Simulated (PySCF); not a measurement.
Correlation energy of Db⁶²⁺ (dubnium, charge +62)

[Kr] 4d7, high-spin 4F determinant. All numbers are calculated (PySCF 2.14, scalar relativity by spin-free X2C-1e, in an even-tempered Gaussian basis (18 s from 9.8 bohr⁻², ratio 2.5; 14 p from 13 bohr⁻², ratio 2.5; 8 d from 13 bohr⁻², ratio 2.5; 4 f from 58 bohr⁻², ratio 2.7; 3 g from 87 bohr⁻², ratio 2.7)). Frozen: [Ar] 3d10; 15 electrons correlated; the 33 highest virtual orbitals of each spin left out.

MP2 pair energies summed by pair of shells (mhartree):

| pair | energy | share (%) |
| --- | --- | --- |
| 4p-4d | -132.46 | 42.4 |
| 4d-4d | -87.70 | 28.1 |
| 4p-4p | -40.80 | 13.1 |
| 4s-4d | -25.82 | 8.3 |
| 4s-4p | -22.38 | 7.2 |
| 4s-4s | -3.42 | 1.1 |

Total MP2 correlation energy: -312.60 mhartree.

At this charge the one-electron X2C treatment keeps the bare 1/r₁₂, with no two-electron picture change or Breit term. The effect here is smaller than on the frozen 1s shell; and a scalar Hamiltonian misses the large spin-orbit splitting of the p shells, which matters for ns² → np² pairs.

Spin-orbit coupling is strong in this species, so the high-spin LS determinant is a model state.
